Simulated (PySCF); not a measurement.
This PySCF input asks for the NMR shieldings of SMILES C[CH+]/C=C/Br, [C4H6Br]+; the geometry comes from GFN2-xTB.

```python
import basis_set_exchange as bse
import numpy as np
from pyscf import gto, dft
from pyscf.prop import nmr

atoms = """
C    -1.591338    0.510314   -0.579259
C    -0.543409   -0.168073    0.140966
C     0.807735    0.078276   -0.033092
C     1.763125   -0.610077    0.680290
Br    3.559254   -0.339809    0.487912
H    -2.292187    0.967024    0.131556
H    -1.231702    1.252023   -1.287237
H    -2.225840   -0.226824   -1.087834
H    -0.842749   -0.922007    0.862421
H     1.120490    0.827858   -0.749842
H     1.482044   -1.366035    1.408154
"""
names = dict.fromkeys(["C", "Br", "H"], "pcSseg-1")
basis = {el: gto.basis.parse(bse.get_basis(n, elements=[el], fmt="nwchem")) for el, n in names.items()}
mol = gto.M(atom=atoms, basis=basis, charge=1, verbose=0)
mf = dft.RKS(mol, xc="PBE0")
mf.grids.level = 2
mf.grids.alignment = dft.numint.BLKSIZE   # the property module wants whole blocks of grid points
mf.conv_tol = 1e-9
mf.kernel()

calc = nmr.RKS(mf)   # GIAO
C = mf.mo_coeff
Co = C[:, mf.mo_occ > 0]
resp = mf.gen_response(singlet=True, hermi=2)
def vind(x):   # induced exchange potential for any number of trial vectors
    d = np.einsum("pi,xij,qj->xpq", C, 2 * x.reshape(-1, C.shape[1], Co.shape[1]), Co, optimize=True)
    return np.einsum("xpq,pi,qj->xij", resp(d - d.transpose(0, 2, 1)), C, Co, optimize=True).ravel()
mo1, _ = nmr.rhf.solve_mo1(calc, with_cphf=vind)
sigma = calc.kernel(mo1)
for i, s in enumerate(sigma):   # ppm
    print("%2d %-2s %9.2f" % (i, mol.atom_pure_symbol(i), np.trace(s) / 3))
```

Question: What does it print?

Answer: 
```
 0 C     148.54
 1 C     -44.99
 2 C      30.88
 3 C     -55.74
 4 Br   1112.32
 5 H      27.65
 6 H      28.24
 7 H      27.66
 8 H      22.30
 9 H      23.18
10 H      21.16
```

These numbers come from an equivalent density-fitted implementation of the same equations, which agrees with the script to about 0.01 ppm for H and up to a few tenths of a ppm for heavy atoms, so last digits may differ.

Relativistic effects, spin–orbit coupling among them, are left out; they matter for Br and for the light atoms bonded to it.

Size and cost of the density-fitted run: 139 basis functions, 15 s wall time on 1 thread of an Arm Neoverse V1, shared host; peak memory 0.79 GiB.
